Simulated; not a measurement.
The numbers below are computed, except where a source is named.
Valence configurations of No2+ (all share [Rn]). Level of theory: scalar-relativistic Kohn-Sham, LDA (Slater exchange, Perdew-Wang correlation), spin-polarised, spherical densities, finite nucleus; open shells are filled with parallel spins first (spin-orbit coupling, left out, can overturn this in heavy ions); Fermi nuclear charge, rms radius 5.9 fm (estimated from 0.836 A^(1/3) + 0.57 fm) (a radial shooting solver on a logarithmic mesh with Libxc functionals). Energies are relative to 5f14; eigenvalues in eV for spin up.

valence           E (eV)  moment (Bohr magnetons)    e(5f)    e(6d)    e(7p)    e(7s)
5f14               0.000                        0  -21.223        -        -        -
5f13.5 6d0.5       4.359                        1  -23.833  -14.225        -        -
5f13 7s1           6.766                        2  -28.049        -        -  -18.754
5f13 6d1           9.350                        2  -26.464  -15.194        -        -
5f13 7p1          13.511                        2  -29.816        -  -12.984        -
5f12 7s2          18.567                        2  -35.316        -        -  -20.217
5f12 6d0.5 7s1.5  19.111                        3  -34.408  -18.448        -  -20.081
5f12 7s1 7p1      25.255                        4  -37.015        -  -14.150  -21.735
5f12 6d0.5 7p1.5  29.674                        4  -36.952  -20.471  -14.273        -
5f12 7p2          32.897                        4  -38.688        -  -14.905        -

NIST lists [Rn] 5f14 as the ground configuration; this level of theory agrees among the configurations tried. The energies are those of spherical high-spin densities, not of single terms.

Cost: 10 timed runs behind this needed 0.33 to 0.35 s of wall time each (median 0.34 s), on one thread of Arm Neoverse V2. The hosts were shared, so the times are rough.
